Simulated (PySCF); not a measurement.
PySCF was given this input:
```python
from pyscf import gto, scf, dft

mol = gto.Mole()
mol.atom = '''
    B    -0.10450000    0.52980000    0.66980000
    F     1.15300000    0.88640000    1.00610000
    F    -0.73210000   -0.22820000    1.59350000
    F    -0.85430000    1.53830000    0.17730000
    N     0.10540000   -0.53430000   -0.67550000
    H    -0.51130000   -0.22850000   -1.42320000
    H    -0.13300000   -1.47620000   -0.37730000
    H     1.07680000   -0.48730000   -0.97070000
'''
mol.basis = '6-31g'
mol.spin = 2
mol.verbose = 4
mol.build()

mf = dft.UKS(mol)
mf.xc = 'blyp'
mf.kernel()
```

Problem. Predict the HOMO energy from BLYP/6-31G (PySCF).

Solution. -0.31 eV

Problem. Predict the number of basis functions from BLYP/6-31G.

Solution. 51

Problem. What <S^2> does BLYP/6-31G give?

Solution. 2.002

Problem. What is the computed Mulliken (on the basis functions themselves) charges in atom order (BLYP/6-31G)?

Solution. B1 0.66, F2 -0.19, F3 -0.19, F4 -0.19, N5 -0.26, H6 0.06, H7 0.06, H8 0.06

Problem. Estimate the total energy that BLYP/6-31G returns for this input.

Solution. -10358.5433 eV

These values belong to the state on which the SCF converged, which isn't shown to be the lowest.
